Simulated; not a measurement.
Results of a calculation; reference values are marked as such.
Tc4+, configuration [Kr] 4d3 (the NIST ground configuration). Code: a radial shooting solver on a logarithmic mesh with Libxc functionals. Model: Dirac Kohn-Sham, LDA (Slater exchange, Perdew-Zunger correlation), spin-unpolarised, spherical densities, finite nucleus; open shells fill j = l - 1/2 first; Fermi nuclear charge, rms radius 4.4112 fm.

Radial electron density D(r) = 4 pi r^2 rho(r):

| r (bohr) | D(r) (e/bohr) |
|---|---|
| 0.004107 | 10.13 |
| 0.005434 | 15.39 |
| 0.007132 | 22.30 |
| 0.009437 | 31.16 |
| 0.01249 | 40.93 |
| 0.01652 | 49.63 |
| 0.02186 | 54.54 |
| 0.02869 | 53.89 |
| 0.03796 | 49.22 |
| 0.05023 | 46.71 |
| 0.06646 | 52.71 |
| 0.08794 | 64.03 |
| 0.1164 | 66.67 |
| 0.1527 | 54.60 |
| 0.2021 | 43.09 |
| 0.2674 | 47.70 |
| 0.3538 | 51.38 |
| 0.4681 | 35.54 |
| 0.6193 | 16.92 |
| 0.8129 | 12.32 |
| 1.076 | 11.83 |
| 1.423 | 7.140 |
| 1.883 | 2.450 |
| 2.491 | 0.4928 |
| 3.297 | 0.05439 |
| 4.327 | 0.002816 |

D(r) has 4 maxima, at r = 0.0243, 0.107, 0.329, 0.931 bohr, and minima at 0.0486, 0.212, 0.813 bohr, inside which lie 2.06, 11.08, 29.43 electrons.

Cost: the run behind this took 0.16 s of wall time on one thread (processor not recorded).
